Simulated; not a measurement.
Gd, 64 electrons, occupied as [Xe] 4f7 5d1 6s1.5 6d0.5 (fractional occupations, a model configuration). All-electron calculation, Dirac Kohn-Sham, PBE, spin-unpolarised, spherical densities, finite nucleus; open shells fill j = l - 1/2 first; Fermi nuclear charge, rms radius 5.1569 fm. Program: a radial shooting solver on a logarithmic mesh with Libxc functionals.

Normalised radial functions P(r) = r R(r) (large component), r in bohr:

| r | 4f7/2 | 5d3/2 | 6d5/2 |
|---|---|---|---|
| 0.005385 | 0.0000 | 0.0003 | 0.0000 |
| 0.007656 | 0.0000 | 0.0006 | 0.0001 |
| 0.0108 | 0.0000 | 0.0015 | 0.0002 |
| 0.01536 | 0.0001 | 0.0038 | 0.0004 |
| 0.02184 | 0.0005 | 0.0090 | 0.0010 |
| 0.03105 | 0.0018 | 0.0204 | 0.0024 |
| 0.0438 | 0.0059 | 0.0427 | 0.0051 |
| 0.06227 | 0.0185 | 0.0820 | 0.0100 |
| 0.08855 | 0.0534 | 0.1353 | 0.0168 |
| 0.1259 | 0.1373 | 0.1764 | 0.0223 |
| 0.179 | 0.3065 | 0.1481 | 0.0194 |
| 0.2525 | 0.5681 | 0.0073 | 0.0021 |
| 0.3591 | 0.8730 | -0.1958 | -0.0240 |
| 0.5106 | 1.0659 | -0.2693 | -0.0346 |
| 0.726 | 1.0197 | -0.0723 | -0.0106 |
| 1.024 | 0.7859 | 0.2819 | 0.0344 |
| 1.456 | 0.4922 | 0.5737 | 0.0710 |
| 2.07 | 0.2490 | 0.6423 | 0.0738 |
| 2.944 | 0.1001 | 0.5203 | 0.0389 |
| 4.186 | 0.0307 | 0.3225 | -0.0266 |
| 5.905 | 0.0064 | 0.1431 | -0.1071 |
| 8.396 | 0.0007 | 0.0392 | -0.1888 |
| 11.94 | 0.0000 | 0.0061 | -0.2683 |
| 16.98 | 0.0000 | 0.0004 | -0.2668 |
| 23.95 | 0.0000 | 0.0000 | -0.1273 |
| 34.05 | 0.0000 | 0.0000 | -0.0264 |
| 48.41 | 0.0000 | 0.0000 | -0.0020 |

4f7/2: eigenvalue -10.075 eV, 0 radial nodes, <r> = 0.875 bohr, 90 % of the charge inside 1.50 bohr. 5d3/2: eigenvalue -4.449 eV, 2 radial nodes at r = 0.256, 0.783 bohr, <r> = 2.66 bohr, 90 % of the charge inside 4.29 bohr. 6d5/2 (empty): eigenvalue -0.441 eV, 3 radial nodes at r = 0.260, 0.793, 3.69 bohr, <r> = 15.2 bohr, 90 % of the charge inside 21.8 bohr.

Timing: the run behind this took 0.24 s of wall time on one thread (processor not recorded).
